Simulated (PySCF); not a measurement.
Ranking problems on computed properties.

Each SMILES stands for a single optimised conformer of the isolated species, non-relativistic unless stated. Electronic properties by PySCF.

The conformers computed, where there is a choice (atom-mapped SMILES and torsion angles):
- `[CH3:1][CH2:2][C@H:3]([CH3:4])[F:5]`: C1–C2–C3–C4 -177°
- `[OH:1][CH2:2][CH2:3][CH2:4]/[P:5]=[CH:6]\[F:7]`: O1–C2–C3–C4 179°, C2–C3–C4–P5 64°, C3–C4–P5–C6 -122°, H–O1–C2–C3 59°
- `[CH3:1][O:2][CH2:3][CH2:4][OH:5]`: C1–O2–C3–C4 180°, O2–C3–C4–O5 -63°, H–O5–C4–C3 51°
- `[O:1]=[C:2]([Cl:3])/[CH:4]=[C:5](/[SiH3:6])[Cl:7]`: O1–C2–C4–C5 0°
- `[O:1]=[C:2]([Cl:3])/[C:4]([SiH3:5])=[CH:6]\[Cl:7]`: O1–C2–C4–Si5 -174°
- `[N:1]#[C:2]/[C:3]([CH:4]=[O:5])=[N:6]\[SiH3:7]`: C2–C3–C4–O5 0°
- `[CH2:1]=[CH:2][C@@H:3]1[O:4][SiH2:5][O:6][C:7]1=[S:8]`: C1–C2–C3–O4 3°
- `[CH3:1][CH2:2][CH2:3][CH2:4][F:5]`: C1–C2–C3–C4 180°, C2–C3–C4–F5 -66°
- `[SiH3:1]/[CH:2]=[CH:3]/[c:4]1[n:5][cH:6][cH:7][o:8]1`: C2–C3–C4–N5 0°
- `[CH2:1]=[CH:2]/[CH:3]=[CH:4]/[CH:5]([F:6])[F:7]`: C1–C2–C3–C4 180°, C3–C4–C5–F6 -125°
- `[OH:1][CH2:2][CH2:3][CH2:4][OH:5]`: O1–C2–C3–C4 66°, C2–C3–C4–O5 -62°, H–O1–C2–C3 -53°, H–O5–C4–C3 -62°

The conformers of `O=S1(=O)C=CCCC1` aren't listed.

Problem. Rank by smallest rotational constant, lowest first (GFN2-xTB).
A. `Fc1c(c(F)ccc1F)F`
B. `CC[C@H](C)F`
C. `OCCC/P=C\F`
D. `OCCOC`
E. `C[C@@H]1[C@H](F)C[P@H]1=O`

Solution. A (0.759 GHz), C (0.982 GHz), E (1.388 GHz), D (2.448 GHz), B (2.698 GHz).

Problem. Rank by electronic spatial extent ⟨r²⟩ about the centre of nuclear charge, lowest first (CAM-B3LYP/def2-SVPD at GFN2-xTB geometries).
A. `C[C@@H]1[C@H](F)C[P@H]1=O`
B. `COCCO`
C. `OCCC/P=C\F`
D. `O=C(Cl)/C=C(/[SiH3])Cl`

Solution. B (531 bohr²), A (889 bohr²), C (1195 bohr²), D (1702 bohr²).

Problem. Rank by HOMO–LUMO gap, highest first (CAM-B3LYP/def2-SVPD at GFN2-xTB geometries).
A. `O=C(Cl)/C=C(/[SiH3])Cl` (C3H4Cl2OSi)
B. `Fc1ccc(F)c(F)c1F` (C6H2F4)
C. `COC` (C2H6O)
D. `ClC(/C([SiH3])=C\Cl)=O` (C3H4Cl2OSi)
E. `N#C/C(C=O)=N\[SiH3]` (C3H4N2OSi)
F. `O1[C@H](C(=S)O[SiH2]1)C=C` (C4H6O2SSi)
G. `COCCO` (C3H8O2)

Solution. G (10.57 eV), C (10.33 eV), B (8.98 eV), D (8.11 eV), A (7.98 eV), F (7.45 eV), E (7.13 eV).

Problem. Rank by dipole moment, highest first (CAM-B3LYP/def2-SVPD at GFN2-xTB geometries).
A. `[SiH2]1O[C@H](C(O1)=S)C=C` (C4H6O2SSi)
B. `CCCCF` (C4H9F)
C. `COC` (C2H6O)
D. `COCCO` (C3H8O2)
E. `Fc1ccc(F)c(F)c1F` (C6H2F4)

Solution. A (3.46 D), E (2.69 D), D (2.52 D), B (1.85 D), C (1.37 D).

Problem. Rank by lowest singlet excitation, highest first (TDDFT CAM-B3LYP/def2-SVPD at GFN2-xTB geometries).
A. `N#C/C(C=O)=N\[SiH3]`
B. `O=C(Cl)/C=C(/[SiH3])Cl`
C. `[SiH3]/C=C/c1ncco1`
D. `Fc1ccc(F)c(F)c1F`
E. `C=C/C=C/C(F)F`
F. `CCCCF`
G. `C=C[C@@H]1O[SiH2]OC1=S`
H. `O=S1(=O)C=CCCC1`

Solution. F (8.90 eV), H (6.38 eV), E (5.89 eV), D (5.43 eV), C (4.87 eV), B (4.03 eV), G (3.25 eV), A (2.89 eV).

Problem. Give the two extremes of that set as wavelengths.

Solution. `N#C/C(C=O)=N\[SiH3]`: 428 nm; `CCCCF`: 139 nm.

Problem. Rank by HOMO energy, highest first (CAM-B3LYP/def2-SVPD at GFN2-xTB geometries).
A. `O=C(Cl)/C([SiH3])=C\Cl`
B. `CCCCF`
C. `OCCCO`
D. `COCCO`
E. `C=C[C@@H]1O[SiH2]OC1=S`

Solution. E (-7.98 eV), C (-9.10 eV), D (-9.27 eV), A (-9.68 eV), B (-10.52 eV).

Problem. By how much do the two ends of that ranking differ?

Solution. By 2.54 eV, between `C=C[C@@H]1O[SiH2]OC1=S` and `CCCCF`.

Cost: 15 timed runs behind this (TDDFT CAM-B3LYP/def2-SVPD; inputs of 9 to 16 atoms) needed 6.1 s to 2.1 min of wall time each (median 48 s), on one thread of various Arm Neoverse and Intel Xeon processors (where recorded). Some hosts were shared with other jobs.
